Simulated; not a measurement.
The berkelium ion Bk4+, 93 electrons, occupied as [Rn] 5f7.

Calculated with a radial shooting solver on a logarithmic mesh with Libxc functionals: scalar-relativistic Kohn-Sham, PBE, spin-unpolarised, spherical densities, point nucleus.

Energy parts (Ry):
total: -64148.8026
kinetic: 77490.0253
electron-nucleus: -163967.2579
Hartree: 23365.5705
exchange-correlation: -1037.1404

Orbitals (lengths in bohr, moments of r in powers of bohr; <r^-3> diverges for s and p1/2; r(90%) holds 90 % of the orbital's charge):
orbital  occ.  eigenvalue (Ry)  r(90%)  <r^-3>       <r^4>      <r^2>
1s          2        -9732.591  0.0234       -   1.460e-07  0.0002237
2s          2        -1860.271  0.0826       -  0.00001947   0.003321
2p          6        -1513.032  0.0819   59770  0.00001887   0.003069
3s          2        -480.1181   0.200       -   0.0006856    0.02130
3p          6        -385.0305   0.212   14810   0.0008570    0.02340
3d         10        -309.7959   0.200    1561   0.0006667    0.01958
4s          2        -128.5807   0.419       -     0.01348    0.09719
4p          6        -97.62296   0.460    4005     0.01931     0.1153
4d         10        -68.99141   0.487   389.0     0.02388     0.1250
4f         14        -39.49333   0.495   88.90     0.02524     0.1202
5s          2        -31.80638   0.845       -      0.2260     0.4025
5p          6        -21.98739   0.963    1008      0.3787     0.5164
5d         10        -12.32717    1.14   82.00      0.7315     0.6992
6s          2         -7.16880    1.83       -       4.922      1.865
6p          6         -4.73167    2.25   175.3       11.13      2.777
5f          7         -3.49545    1.74   10.14       4.044      1.471

The highest occupied level is 5f at -47.558 eV. Summed over all electrons, <r^2> = 45.81 bohr^2, which gives a Langevin (diamagnetic) susceptibility term of -36.3 x 10^-6 cm^3/mol.

Timing: the run behind this took 0.19 s of wall time on one thread of Arm Neoverse V2. The host was shared with other jobs, which can slow a run.
